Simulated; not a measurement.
A set of 12 reactions (isomerisation), with CCSD(T)/CBS values in kJ/mol:

| reaction | ΔE |
| --- | --- |
| `O=C1C[SiH2]1` → `[SiH3]C1=CO1` | 168.2 |
| `BN(C)[SiH3]` → `CB[SiH2]N` | 83.5 |
| `BB(C)OC` → `BCCBO` | -65.6 |
| `C[Si](F)([SiH3])[SiH3]` → `C[SiH2][SiH](F)[SiH3]` | 8.4 |
| `BB(C)OC` → `BBCOC` | 217.3 |
| `[SiH3][CH2][AlH][S][SiH3]` → `C[SiH](S)[SiH2][AlH2]` | 81.0 |
| `N=C[CH2][SnH3]` → `N/C=[CH]/[SnH3]` | 8.4 |
| `C[SiH]1CSS1` → `[SiH3]S/C=C/S` | 128.5 |
| `C=C[Si](O)(O)F` → `CC(=O)O[SiH2]F` | 136.8 |
| `C1[O][GeH2][O]1` → `C[O][Ge][OH]` | -133.2 |
| `CN[Si](O)(F)Cl` → `CO[Si](N)(F)Cl` | 14.0 |
| `BC(=O)OC` → `CBOC=O` | -201.1 |

Program: an electronic-structure code. Geometries: PBE0-D4/def2-TZVP. ΔE: electronic, gas phase. CCSD(T)/CBS adds triple-zeta CCSD(T) − MP2 to the extrapolated MP2 energy (def2 sets, frozen cores). Double bonds are as drawn, so ΔE can hold a change between cis and trans. Functionals use def2-TZVPP. B3LYP here is the variant with VWN-RPA as its local correlation; programs differ in this. def2 core potentials past Kr. For Ge, Sn outer-core shells are correlated without core-valence functions, which leaves a few kJ/mol of doubt a bond. Scalar relativity is left out up to krypton. One conformer a species, not always the lowest. Close contacts that the SMILES don't draw, and that count in the energies: Al···S 2.52 Å in `C[SiH](S)[SiH2][AlH2]`; S···Si 2.68 Å in `C[SiH]1CSS1`.

(1) Give the mean, mean absolute and largest difference (level minus CCSD(T)/CBS, kJ/mol) for: r2SCAN-D4, B3LYP-D4, ωB97X-V, ωB97M-V, PBE, B3LYP, MP2/def2-TZVPP, SCS-MP2/def2-TZVPP, CCSD/def2-TZVPP, MP2/def2-QZVPP, SCS-MP2/def2-QZVPP, HF/CBS(def2), MP2/CBS(def2), CCSD/CBS(def2). (An estimate is asked.)

The largest T1 diagnostic in the set is 0.024, for `[SiH3]C1=CO1` (customary mark 0.02).

CCSD(T)/CBS is a level of theory with its own doubt, and the functionals carry their triple-zeta basis error, so these figures describe this set and don't rank the functionals.

Answers

(1) The calculation gave: 
```tsv
level	mean	mean absolute	largest
r2SCAN-D4	-2.7	7.2	-22.7
B3LYP-D4	-3.5	7.4	-20.1
ωB97X-V	-0.3	7.9	-28.9
ωB97M-V	-0.4	4.4	16.5
PBE	-7.0	11.7	-35.2
B3LYP	-5.3	8.6	-22.2
MP2/def2-TZVPP	2.8	5.7	15.7
SCS-MP2/def2-TZVPP	1.9	6.1	15.8
CCSD/def2-TZVPP	1.5	5.0	16.0
MP2/def2-QZVPP	2.4	5.0	11.6
SCS-MP2/def2-QZVPP	1.7	4.5	16.1
HF/CBS(def2)	0.6	12.7	37.0
MP2/CBS(def2)	2.1	5.1	11.9
CCSD/CBS(def2)	0.9	2.2	9.8
```

Wall-clock times of runs on species here (8 to 14 atoms): PBE0-D4/def2-TZVPP single point (23 runs), 1.4 to 7.5 s each on 2 to 4 threads, plus one NVIDIA H100 GPU for 2 of the runs; wB97X-V/def2-TZVPP single point (23 runs), 2.6 to 17 s each on 2 to 4 threads, plus one NVIDIA H100 GPU for 2 of the runs; MP2/def2-QZVPP single point (22 runs), 3.6 to 48 s each on 2 to 4 threads, plus one NVIDIA H100 GPU for 2 of the runs; PBE0-D4/def2-TZVP vibrational analysis (12 runs), 1.7 to 5.4 min each on 2 to 4 threads. They ran on various AMD EPYC, Arm Neoverse and Intel Xeon processors (where recorded). Some hosts and some GPUs were shared, and the program was a development build.
